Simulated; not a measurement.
Calculated with an electronic-structure code (gas phase, PBE0-D4/def2-TZVP geometries, no zero-point term in ΔE). CCSD(T)/CBS adds triple-zeta CCSD(T) − MP2 to the extrapolated MP2 energy (def2 sets, frozen cores). This one scheme is used for every species. Functionals use def2-TZVPP. def2 core potentials past Kr. For Te outer-core shells are correlated without core-valence functions, which leaves a few kJ/mol of doubt a bond. Scalar relativity is left out up to krypton. Each species was taken in one conformer, which may not be the lowest.

Consider the ligand exchange at a Zn–C bond: `[CH3][Zn][CH2]F` + H₂Te → `[CH3][Zn][TeH]` + `CF`.

Q: Is it downhill or uphill in electronic energy at CCSD(T)/CBS, and by how much? (Best estimate.)

A: Computed: Downhill: ΔE = -1.75 eV.

Q: What do these levels give: ωB97M-V, B2PLYP, PBE, HF/def2-TZVPP, CCSD(T)/def2-TZVPP, HF/CBS(def2)? (An estimate is asked.)

A: Computed: ωB97M-V -1.64, B2PLYP -1.68, PBE -1.58, HF/def2-TZVPP -1.96, CCSD(T)/def2-TZVPP -1.64, HF/CBS(def2) -1.96 eV.

Largest T1 diagnostic among the species: 0.013.

From PBE to PBE0 (25 % exact exchange), in def2-TZVPP and without D4, ΔE moves by −0.12 eV. In def2-TZVPP, CCSD(T) changes the Hartree–Fock value by +0.32 eV (the triples alone add +0.03 eV) and MP2 changes it by +0.24 eV.

Wall-clock times of runs on species here (3 to 9 atoms): CCSD(T)/def2-TZVPP single point (2 runs), 0.75 to 1.5 s each on 2 threads; PBE0-D4/def2-TZVP relaxation (4 runs), 1.4 to 12 s each on 2 to 4 threads. They ran on Arm Neoverse V2 or Intel Xeon 6975P-C (where recorded). Some hosts were shared, and the program was a development build.
